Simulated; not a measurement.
Reaction (ligand exchange at the Si–C bond): `O[SiH2]C[SiH](O)Cl` + `[NH2][GeH2][OH]` → `[OH][GeH2][NH][SiH](O)Cl` + `C[SiH2]O`

Program: an electronic-structure code. Geometries: PBE0-D4/def2-TZVP. ΔE: electronic, gas phase. CCSD(T)/CBS adds triple-zeta CCSD(T) − MP2 to the extrapolated MP2 energy (def2 sets, frozen cores). This one scheme is used for every species. For Ge outer-core shells are correlated without core-valence functions, which leaves a few kJ/mol of doubt a bond. Scalar relativity is left out up to krypton. Each species was taken in one conformer, which may not be the lowest.

```
        level  ΔE (kcal/mol)
HF/def2-TZVPP          -18.3
HF/def2-QZVPP          -18.4
```

**Question.** What does CCSD(T)/CBS give? (Estimate.)

**Answer.** The program gave: -15.9 kcal/mol. The listed levels differ from it by -2.4, -2.5 kcal/mol.

Largest T1 diagnostic among the species: 0.011.

In def2-TZVPP, CCSD(T) changes the Hartree–Fock value by +2.1 kcal/mol (the triples alone add +0.2 kcal/mol) and MP2 changes it by +2.0 kcal/mol.

CCSD(T)/CBS has its own doubt, a few kJ/mol and more with outer-core shells, so smaller differences from it don't rank the levels.

Wall times of runs on species here: PBE0-D4/def2-TZVP vibrational analysis (2 runs), 89 s to 2.1 min each. They ran on 2 threads of Arm Neoverse V1 (where recorded). Some shared hosts; development build.
